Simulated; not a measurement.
Reactions of `[BH2][GeH]([CH3])[OH]`.

Program: an electronic-structure code. Geometries: PBE0-D4/def2-TZVP. ΔE: electronic, gas phase. CCSD(T)/CBS adds triple-zeta CCSD(T) − MP2 to the extrapolated MP2 energy (def2 sets, frozen cores). This one scheme is used for every species. Functionals use def2-TZVPP. B3LYP here is the variant with VWN-RPA as its local correlation; programs differ in this. For Ge, Se outer-core shells are correlated without core-valence functions, which leaves a few kJ/mol of doubt a bond. Scalar relativity is left out up to krypton. One conformer a species, not always the lowest.

```tsv
reaction	CCSD(T)/CBS(def2) (eV)
`[BH2][GeH]([CH3])[OH]` + `F[SiH2]C(F)[SiH3]` → `BC([SiH3])[SiH2]F` + `[CH3][GeH]([OH])[F]`	-2.82
`[BH2][GeH]([CH3])[OH]` + `F[SiH2][SiH2]F` → `C[SiH](F)[SiH2]F` + `[BH2][GeH2][OH]`	-0.16
`[BH2][GeH]([CH3])[OH]` + `C=NC[SeH]` → `[CH3][GeH]([OH])[SeH]` + `BCN=C`	-1.40
`[BH2][GeH]([CH3])[OH]` + `CSS` → `CSSC` + `[BH2][GeH2][OH]`	?
```

Problem. Fill in the missing values. (Best estimate.)

Solution. The calculation gave: `[BH2][GeH]([CH3])[OH]` + `CSS` → `CSSC` + `[BH2][GeH2][OH]`: +0.34 eV.

Largest T1 diagnostic: 0.012, for `F[SiH2]C(F)[SiH3]`.

Wall-clock times of runs on species here: CCSD(T)/def2-TZVPP single point (12 runs), 4.5 s to 4.4 min each. They ran on 2 to 4 threads of various AMD EPYC and Arm Neoverse processors (where recorded), plus one NVIDIA H100 GPU for one of the runs. Some shared hosts and GPUs; development build.
